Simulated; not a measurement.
Reaction (formal hydrolysis of the Si–C bond): `C[SiH2]C(O)O` + H₂O → `O[SiH2]C(O)O` + CH₄

Isolated molecules relaxed with PBE0-D4/def2-TZVP; ΔE leaves out vibrations. CCSD(T)/CBS adds triple-zeta CCSD(T) − MP2 to the extrapolated MP2 energy (def2 sets, frozen cores). This one scheme is used for every species. Functionals use def2-TZVPP. Each species was taken in one conformer, which may not be the lowest.

```
         level  ΔE (eV)
       ωB97X-V    -1.04
CCSD/CBS(def2)    -1.02
```

Q: What does CCSD(T)/CBS give? (An estimate is asked.)

A: the program gave: -1.01 eV. The listed levels differ from it by -0.03, -0.01 eV.

Largest T1 diagnostic among the species: 0.012.

In def2-TZVPP, CCSD(T) changes the Hartree–Fock value by +0.17 eV (the triples alone add +0.02 eV) and MP2 changes it by +0.15 eV.

CCSD(T)/CBS has its own doubt, a few kJ/mol and more with outer-core shells, so smaller differences from it don't rank the levels.

Wall-clock times of runs on species here: CCSD(T)/def2-TZVPP single point (4 runs), 0.3 s to 2.4 min each. They ran on 2 to 4 threads of Arm Neoverse V2 or Intel Xeon Platinum 8488C (where recorded). Some shared hosts; development build.
